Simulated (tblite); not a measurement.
Method: GFN2-xTB as coded in tblite; computed harmonic values from a numerical Hessian at the method's own geometry, unscaled. Errors from tens to a few hundred cm⁻¹ against measured bands are possible. Modes of hydrogen on silicon can be 10 to 20 % off. One conformer each. Thermal functions are those of the rigid rotor and harmonic oscillator, without mixing of conformers.

Question: Order these by their heat capacity Cp at 298.15 K, highest first (J/(mol K)).
A. `C=C(C)C(=C=O)CCC`
B. `CS(=O)(=O)[C@]1([SiH3])C=CO[SiH2]1`
C. `CNC[C@@H]1C[SiH2]C=C1[SiH3]`
D. `C=CC(=O)C(C)(C)C=C`
E. `O=C[C@H]1C=CCCCC1`

Answer: B (215.0), C (200.9), D (173.2), A (169.9), E (146.9).

| SMILES | atoms | mass (u) | symmetry number | modes under 300 cm⁻¹ | ZPE (kJ/mol) | S translation (J/(mol K)) | S rotation | S vibration | S | Cp |
| --- | --- | --- | --- | --- | --- | --- | --- | --- | --- | --- |
| CS(=O)(=O)[C@]1([SiH3])C=CO[SiH2]1 | 20 | 193.99 | 1 | 10 | 340.3 | 174.6 | 127.5 | 169.8 | 471.8 | 215.0 |
| CNC[C@@H]1C[SiH2]C=C1[SiH3] | 24 | 157.07 | 1 | 8 | 498.4 | 171.9 | 126.4 | 139.2 | 437.6 | 200.9 |
| C=CC(=O)C(C)(C)C=C | 21 | 124.09 | 1 | 8 | 460.1 | 169.0 | 121.5 | 137.2 | 427.7 | 173.2 |
| C=C(C)C(=C=O)CCC | 21 | 124.09 | 1 | 8 | 465.1 | 169.0 | 123.8 | 139.7 | 432.4 | 169.9 |
| O=C[C@H]1C=CCCCC1 | 21 | 124.09 | 1 | 6 | 473.9 | 169.0 | 121.3 | 91.5 | 381.7 | 146.9 |

Entropies and Cp are for 298.15 K and 1 bar.

Cost: 4 of the runs behind this (GFN2-xTB harmonic vibrations; inputs of 20 to 24 atoms) took 0.78 to 3.9 s of wall time each, on one thread of various AMD EPYC, Arm Neoverse and Intel Xeon processors. The hosts were shared, so the times are rough.
